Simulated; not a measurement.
Neutral flerovium, configuration [Rn] 5f14 6d10 7s2 7p1 6f1 (a chosen configuration; the ground configuration is not known). All-electron calculation, Dirac Kohn-Sham, LDA (Slater exchange, Perdew-Wang correlation), spin-unpolarised, spherical densities, finite nucleus; open shells fill j = l - 1/2 first; Fermi nuclear charge, rms radius 6.1 fm (estimated from 0.836 A^(1/3) + 0.57 fm). Program: a radial shooting solver on a logarithmic mesh with Libxc functionals.

Unscreened Slater integrals over Kohn-Sham orbitals (hartree). Large and small components are both included. Empty in this configuration: 7p3/2.

| integral | value |
|---|---|
| F0(6f5/2,6f5/2) | 0.051937 |
| F2(6f5/2,6f5/2) | 0.030287 |
| F4(6f5/2,6f5/2) | 0.020652 |
| F0(6f5/2,7p1/2) | 0.063427 |
| G2(6f5/2,7p1/2) | 0.00017549 |
| F0(6f5/2,6d5/2) | 0.063440 |
| F2(6f5/2,6d5/2) | 0.0011330 |
| F4(6f5/2,6d5/2) | 8.5149e-05 |
| G1(6f5/2,6d5/2) | 4.2793e-05 |
| G3(6f5/2,6d5/2) | 2.4387e-05 |
| G5(6f5/2,6d5/2) | 1.6690e-05 |
| F0(6f5/2,7s1/2) | 0.063435 |
| G3(6f5/2,7s1/2) | 6.3434e-05 |
| F0(6f5/2,7p3/2) | 0.063396 |
| F2(6f5/2,7p3/2) | 0.0049742 |
| G2(6f5/2,7p3/2) | 0.00055836 |
| G4(6f5/2,7p3/2) | 0.00035525 |
| F0(7p1/2,7p1/2) | 0.34930 |
| F0(7p1/2,6d5/2) | 0.41085 |
| G3(7p1/2,6d5/2) | 0.095665 |
| F0(7p1/2,7s1/2) | 0.37830 |
| G1(7p1/2,7s1/2) | 0.25200 |
| F0(7p1/2,7p3/2) | 0.29390 |
| G2(7p1/2,7p3/2) | 0.13170 |
| F0(6d5/2,6d5/2) | 0.56581 |
| F2(6d5/2,6d5/2) | 0.30068 |
| F4(6d5/2,6d5/2) | 0.20182 |
| F0(6d5/2,7s1/2) | 0.46857 |
| G2(6d5/2,7s1/2) | 0.16961 |
| F0(6d5/2,7p3/2) | 0.32233 |
| F2(6d5/2,7p3/2) | 0.10415 |
| G1(6d5/2,7p3/2) | 0.044897 |
| G3(6d5/2,7p3/2) | 0.036024 |
| F0(7s1/2,7s1/2) | 0.41814 |
| F0(7s1/2,7p3/2) | 0.30829 |
| G1(7s1/2,7p3/2) | 0.12885 |
| F0(7p3/2,7p3/2) | 0.26176 |
| F2(7p3/2,7p3/2) | 0.14219 |

The run behind this took 0.32 s of wall time on one thread of Arm Neoverse N1. The host was shared with other jobs, which can slow a run.
